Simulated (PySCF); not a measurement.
An unknown is described by computed data only.

Formula: C5H12Si.

| Quantity | Value |
| --- | --- |
| 1H NMR | chemical shifts (computed TMS as zero) by class: 5.02 (1 H), 4.97 (1 H), 3.63 (3 H), 2.22 (2 H), 1.73 (3 H), 0.82 (2 H) ppm [GIAO B3LYP/pcSseg-1] |
| NMR, other nuclei | isotropic shieldings of nuclei other than C and H, by class: 407 (1 Si) ppm [GIAO B3LYP/pcSseg-1] |
| Dipole | 1.05 D [CAM-B3LYP/def2-SVPD] |
| Rotational structure | rotational constants A, B, C: 4.036, 1.672, 1.576 GHz [PBE0-D3(BJ)/def2-SVP] |
| Valence photoelectron | vertical ionisation energy: 9.24 eV [ΔSCF CAM-B3LYP/def2-SVPD] |
| Triplet | lowest triplet excitation (Tamm–Dancoff): 4.29 eV [TDA CAM-B3LYP/def2-SVPD] |
| Polarisability | 89.1 au [CAM-B3LYP/def2-SVPD] |
| 13C NMR | chemical shifts (computed TMS as zero) by class: 155.2 (1 C), 120.1 (1 C), 39.2 (1 C), 23.0 (1 C), 7.3 (1 C) ppm [GIAO B3LYP/pcSseg-1] |
| UV, strongest line | among the 10 lowest singlet transitions: S2 at 7.06 eV (176 nm, f = 0.191) [TDDFT CAM-B3LYP/def2-SVPD] |

The electronic properties come from PySCF, for the isolated species, density fitting. Levels stand in brackets. The structure is a single PBE0-D3(BJ)/def2-SVP conformer in the gas phase; no vibrational or solvent corrections. NMR classes are plain means over equivalent atoms (diastereotopic ones count apart unless rotation or inversion swaps them), as if these changed places fast.

Problem. What is the compound? Reason from the data.

Solution. Numbering: `[CH2:1]=[C:2]([CH3:3])[CH2:4][CH2:5][SiH3:6]`. Its formula, C5H12Si, gives 1 degree of unsaturation: 0 rings and 1 π bond in the structure found. 5 carbons fall into 5 classes; from least to most shielded: fully substituted alkene carbon [C2] (155.2 ppm), terminal =CH2 carbon [C1] (120.1 ppm), allylic carbon [C4] (39.2 ppm), allylic carbon [C3] (23.0 ppm), sp3 carbon bound to silicon [C5] (7.3 ppm). Hydrogen classes from least to most shielded: 1 H on a terminal =CH2 carbon, C1 (5.02 ppm), 1 H on a terminal =CH2 carbon, C1 (4.97 ppm), 3 H on an SiH3 silicon, Si6 (3.63 ppm), 2 H on an allylic carbon, C4 (2.22 ppm), 3 H on an allylic carbon, C3 (1.73 ppm), 2 H on an sp3 carbon bound to silicon, C5 (0.82 ppm). The other shieldings belong to: 407 ppm, SiH3 silicon [Si6]. The first electron is taken from the HOMO, whose largest Löwdin shares are 0.37 on the terminal =CH2 carbon, 0.32 on the fully substituted alkene carbon and 0.06 on each of 2 atoms of one kind (allylic carbon). The optimised geometry has point group C1 and is an asymmetric top. Structure: `C=C(C)CC[SiH3]`. Computed isomers that give other values at the same levels: `C=C[SiH2]CCC` (vertical ionisation energy: 9.80 eV); `C=CCCC[SiH3]` (vertical ionisation energy: 9.59 eV); `C=C[Si](C)(C)C` (13C chemical shifts (computed TMS as zero) by class: 150.1 (1 C), 139.3 (1 C), -1.6 (3 C) ppm). The assignments are read from this structure; whether some other isomer fits the data as well wasn't checked.

Shape of the structure used: `[CH2:1]=[C:2]([CH3:3])[CH2:4][CH2:5][SiH3:6]`: C1–C2–C4–C5 -116°, C2–C4–C5–Si6 56°.

Wall times with 18 atoms in the input: PBE0-D3(BJ)/def2-SVP geometry optimisation, 24 s; B3LYP/pcSseg-1 NMR shielding (2 runs), 14 to 45 s each; TDDFT CAM-B3LYP/def2-SVPD (3 runs), 63 s to 1.9 min each. They ran on one thread of Intel Xeon Platinum 8488C or Intel Xeon at 2.5 GHz (where recorded). This isn't a like-for-like benchmark. Some hosts were shared with other jobs, which can slow a run.
